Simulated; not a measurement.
Reactions of C3H7FOSi (`C=C[Si](C)(O)F`).

Gas-phase electronic energies from the program, PBE0-D4/def2-TZVP geometries. CCSD(T)/CBS adds triple-zeta CCSD(T) − MP2 to the extrapolated MP2 energy (def2 sets, frozen cores). This one scheme is used for every species, atoms too. DFT in def2-TZVPP. Open shells (•) are unrestricted, without spin–orbit coupling. Spin–orbit coupling would lower the free atoms: a little for C, F, O, Si. Elements past krypton have def2 core potentials. Bonds to Te are less sure, by a few kJ/mol each and by 10 to 20 or more in all where they break to atoms, as the def2 sets lack core-valence functions. One conformer a species, not always the lowest.

```
                                                            reaction  CCSD(T)/CBS(def2) (kJ/mol)
          `C=C[Si](C)(O)F` + `C=C(N)S` → `C=CNC(=C)S` + `C[SiH](O)F`                          48
                     `C=C[Si](C)(O)F` + NH₃ → `C=C[Si](N)(O)F` + CH₄                           ?
                  `C=C[Si](C)(O)F` + CH₃OH → `CO[Si](C)(O)F` + `C=C`                        -113
`C=C[Si](C)(O)F` + `C=CCN[SiH3]` → `C=CCN([SiH3])C=C` + `C[SiH](O)F`                          38
                                `C=C[Si](C)(O)F` → `C=CF` + `C[Si]O`                         430
                `C=C[Si](C)(O)F` + H₂Te → `C[Si](O)(F)[TeH]` + `C=C`                         -54
                     `C=C[Si](C)(O)F` + H–F → `C[Si](O)(F)F` + `C=C`                        -155
                    `C=C[Si](C)(O)F` + HCl → `C[Si](O)(F)Cl` + `C=C`                        -104
                                  `C=C[Si](C)(O)F` → `C[Si]1(F)CCO1`                           ?
                      `C=C[Si](C)(O)F` → 3 C• + F• + 7 H• + O• + Si•                           ?
```

(1) Fill in the missing values. (Best estimate.)

Largest T1 diagnostic: 0.014, for `C[Si]O`.

Answers

(1) The program gave: `C=C[Si](C)(O)F` + NH₃ → `C=C[Si](N)(O)F` + CH₄: -67.1 kJ/mol; `C=C[Si](C)(O)F` → `C[Si]1(F)CCO1`: +44.0 kJ/mol; `C=C[Si](C)(O)F` → 3 C• + F• + 7 H• + O• + Si•: +5385.2 kJ/mol.

Wall times of runs on species here (2 to 18 atoms): PBE0-D4/def2-TZVPP single point (21 runs), 0.15 to 7.5 s each on 2 to 4 threads, plus one NVIDIA H100 GPU for 4 of the runs; CCSD(T)/def2-TZVPP single point (21 runs), 0.25 s to 6.5 min each on 2 to 4 threads, plus one NVIDIA H100 GPU for 4 of the runs; PBE0-D4/def2-TZVP relaxation (21 runs), 0.65 to 67 s each on 2 to 4 threads, plus one NVIDIA H100 GPU for 4 of the runs; PBE0-D4/def2-TZVP vibrational analysis (16 runs), 1.2 s to 4.2 min each on 2 to 4 threads. They ran on various AMD EPYC, Arm Neoverse and Intel Xeon processors (where recorded). Some hosts and some GPUs were shared, and the program was a development build.
